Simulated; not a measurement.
Re1.5+, 73.5 electrons, occupied as [Xe] 4f14 6s2 5d(up 3, down 0.5) (fractional occupations, a model configuration).

All-electron calculation, scalar-relativistic Kohn-Sham, LDA (Slater exchange, Perdew-Wang correlation), spin-polarised, spherical densities, finite nucleus; Fermi nuclear charge, rms radius 5.3698 fm. Program: a radial shooting solver on a logarithmic mesh with Libxc functionals.

Energy parts (Ry):
| part | energy |
|---|---|
| total | -33358.3065 |
| kinetic | 36839.8977 |
| electron-nucleus | -82490.1110 |
| Hartree | 12932.3357 |
| exchange-correlation | -640.4289 |

Orbitals (lengths in bohr, moments of r in powers of bohr; <r^-3> diverges for s and p1/2; r(90%) holds 90 % of the orbital's charge):
orbital  occ.  eigenvalue (Ry)      <r>  <r^-3>      <r^2>  r(90%)
1s up       1        -5262.030  0.01805       -  0.0004486  0.0329
1s down     1        -5262.030  0.01805       -  0.0004486  0.0329
2s up       1        -913.5283  0.07627       -   0.006885   0.118
2s down     1        -913.5184  0.07627       -   0.006885   0.118
2p up       3        -797.9420  0.06836   20780   0.005711   0.111
2p down     3        -797.9338  0.06836   20780   0.005711   0.111
3s up       1        -212.4172   0.1976       -    0.04465   0.290
3s down     1        -212.4127   0.1976       -    0.04465   0.290
3p up       3        -178.3189   0.1980    4657    0.04545   0.296
3p down     3        -178.3141   0.1980    4657    0.04545   0.296
3d up       5        -139.5244   0.1793   595.1    0.03766   0.278
3d down     5        -139.5172   0.1793   595.1    0.03766   0.278
4s up       1        -45.25875   0.4409       -     0.2195   0.633
4s down     1        -45.24885   0.4409       -     0.2195   0.633
4p up       3        -34.06451   0.4689    1093     0.2501   0.681
4p down     3        -34.05450   0.4689    1093     0.2501   0.681
4d up       5        -19.99911   0.5003   119.9     0.2900   0.750
4d down     5        -19.98690   0.5001   119.9     0.2897   0.749
5s up       1         -7.54371    1.033       -      1.198    1.48
5s down     1         -7.46100    1.030       -      1.191    1.48
5p up       3         -4.72050    1.199   166.7      1.625    1.74
5p down     3         -4.61801    1.194   168.8      1.615    1.74
4f up       7         -4.37715   0.5806   20.98     0.4192   0.955
4f down     7         -4.35547   0.5785   21.06     0.4152   0.950
5d up       3         -1.55436    1.723   9.634      3.467    2.64
5d down   0.5         -1.44118    1.745   9.543      3.579    2.70
6s up       1         -1.37296    2.645       -      7.844    3.81
6s down     1         -1.30512    2.705       -      8.204    3.91

The highest occupied level is 6s down at -17.757 eV. The spin density at the nucleus is -0.84 e/bohr^3 (1s -0.14, 2s -0.76, 3s -0.02, 4s 0.49, 5s -10.06, 6s 9.64). Summed over all electrons, <r^2> = 51.81 bohr^2, which gives a Langevin (diamagnetic) susceptibility term of -41 x 10^-6 cm^3/mol. Spin moment in Bohr magnetons: 2.5. The density falls to 0.001 e/bohr^3 at r = 4.21 bohr.

The run behind this needed 0.37 s of wall time on one thread (processor not recorded).
